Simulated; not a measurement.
Input:
A basis named .json is the Basis Set Exchange file of that set.

Input:
```yaml
crystal:
  periodic: [false, false, false]
  atoms:
    - {symbol: Ti, position_ang: [-0.06934582, -0.23089053, -0.09931346]}
    - {symbol: F, position_ang: [1.62590970, -0.16557529, -0.19259398]}
    - {symbol: F, position_ang: [-0.63511666, -0.21570900, 1.50272633]}
    - {symbol: F, position_ang: [-0.82128104, 0.94568335, -1.06736612]}
basis:
  gaussian:
    orbitals: def2-QZVPPD.json
    fitting: {mean_field: def2-universal-jkfit, correlation: def2-QZVPPD-RIFIT.json}
total_charge: 1
magnetization: {spin_polarized: false}
correlation: {method: mp2, electrons: outside_noble_gas}
```

Problem. Predict the final energy.

Solution. -1147.73668 Eh (RI-MP2/def2-QZVPPD). The basis has 291 functions.

The spin state was set by rule; other spins were not relaxed.
